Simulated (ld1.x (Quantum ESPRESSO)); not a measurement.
LDA (PZ) TM dataset for Md (Z = 101), scalar-relativistic all-electron reference.

The input file (ld1.x (Quantum ESPRESSO) 7.5):

```
&input
   title='Md', zed=101., rel=1, dft='PZ', iswitch=3,
   config='[Rn] 5f13 6d0 7s2 7p0',
   nld=4, rlderiv=4.10, eminld=-7.0, emaxld=5.0, deld=0.02
 /
 &inputp
   pseudotype=2, tm=.true., lloc=3,
   nlcc=.false.,
   file_pseudopw='Md.UPF', file_wfcaegen='ae.wfc', file_wfcncgen='nc.wfc', file_beta='beta', file_chi='chi'
 /
4
6S  1  0   2.00   0.00  1.60  1.60  0.0
6P  2  1   6.00   0.00  2.00  2.00  0.0
6D  3  2   0.00   0.00  3.80  3.80  0.0
5F  4  3  13.00   0.00  0.85  0.85  0.0
 &test
   configts(1)='5f13 6s2 6p6 6d0 7s2 7p0'
 /
```

Command:

```bash
ld1.x < Md.in > Md.out
```

Output (shortened: banner, matrices, multipoles, cross overlaps and the repeated all-electron block are left out):

```
[... start of the log left out ...]
     --------------------- Generating NC pseudopotential ---------------------

      Generating local pot.: lloc=3, matching radius rcloc =   0.8500

      Wfc   6S  rcut= 1.584  Using Troullier-Martins method

      Wfc   6P  rcut= 1.984  Using Troullier-Martins method

      Wfc   6D  rcut= 3.800  Using Troullier-Martins method

       Warning: n=2, l=0 expected 1 nodes, found 2
       Setting wfc to zero for this iteration
       (This warning will only be printed once per wavefunction)

     ------------------- End of pseudopotential generation -------------------

     Computing logarithmic derivative in   4.12122

       Warning: n=1, l=0 expected 0 nodes, found 1
       Setting wfc to zero for this iteration
       (This warning will only be printed once per wavefunction)

       Warning: n=2, l=1 expected 0 nodes, found 2
       Setting wfc to zero for this iteration
       (This warning will only be printed once per wavefunction)

       Warning: n=4, l=3 expected 0 nodes, found 1
       Setting wfc to zero for this iteration
       (This warning will only be printed once per wavefunction)

 %%%%%%%%%%%%%%%%%%%%%%%%%%%%%%%%%%%%%%%%%%%%%%%%%%%%%%%%%%%%%%%%%%%%%%%%%%%%%%
     Error in routine run_pseudo (1):
     Errors in PS-KS equation
 %%%%%%%%%%%%%%%%%%%%%%%%%%%%%%%%%%%%%%%%%%%%%%%%%%%%%%%%%%%%%%%%%%%%%%%%%%%%%%

     stopping ...
```

The run stopped because the pseudo-atom solver did not find the valence states with the expected number of nodes, which is the usual sign of a ghost state.

The run took about 3.2 s on one core of a shared server CPU.
